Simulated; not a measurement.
All-electron atom: the rutherfordium ion Rf+ in [Rn] 5f14 6d1 7s2 (the NIST ground configuration).

All-electron calculation, scalar-relativistic Kohn-Sham, PBE, spin-unpolarised, spherical densities, point nucleus. Program: a radial shooting solver on a logarithmic mesh with Libxc functionals.

Energy parts (hartree):
part                        energy
total                  -38524.5847
kinetic                 48611.0430
electron-nucleus      -100546.6683
Hartree                 14004.2494
exchange-correlation     -593.2088

Orbitals (lengths in bohr, moments of r in powers of bohr; r(90%) holds 90 % of the orbital's charge):
| orbital | occ. | eigenvalue (hartree) | <1/r> | r(90%) | <r^2> |
|---|---|---|---|---|---|
| 1s | 2 | -5818.348 | 158.3 | 0.0211 | 0.0001797 |
| 2s | 2 | -1143.588 | 37.30 | 0.0739 | 0.002643 |
| 2p | 6 | -897.3019 | 28.35 | 0.0752 | 0.002577 |
| 3s | 2 | -299.8127 | 13.49 | 0.180 | 0.01705 |
| 3p | 6 | -233.3800 | 11.04 | 0.194 | 0.01950 |
| 3d | 10 | -187.3048 | 10.07 | 0.184 | 0.01646 |
| 4s | 2 | -81.93528 | 5.905 | 0.373 | 0.07683 |
| 4p | 6 | -60.40429 | 4.963 | 0.414 | 0.09386 |
| 4d | 10 | -42.84130 | 4.466 | 0.437 | 0.1013 |
| 4f | 14 | -25.54673 | 4.123 | 0.436 | 0.09407 |
| 5s | 2 | -19.64455 | 2.754 | 0.738 | 0.3072 |
| 5p | 6 | -12.66957 | 2.302 | 0.851 | 0.4038 |
| 5d | 10 | -6.53492 | 1.942 | 0.997 | 0.5375 |
| 6s | 2 | -3.16357 | 1.177 | 1.61 | 1.445 |
| 6p | 6 | -1.53195 | 0.8914 | 2.10 | 2.379 |
| 5f | 14 | -0.95028 | 1.408 | 1.48 | 1.064 |
| 7s | 2 | -0.45970 | 0.4142 | 4.37 | 10.25 |
| 6d | 1 | -0.34406 | 0.5223 | 3.82 | 7.080 |

The highest occupied level is 6d at -9.362 eV. Summed over all electrons, <r^2> = 71.43 bohr^2, which gives a Langevin (diamagnetic) susceptibility term of -56.6 x 10^-6 cm^3/mol.

The run behind this took 0.29 s (wall time) on one thread (processor not recorded).
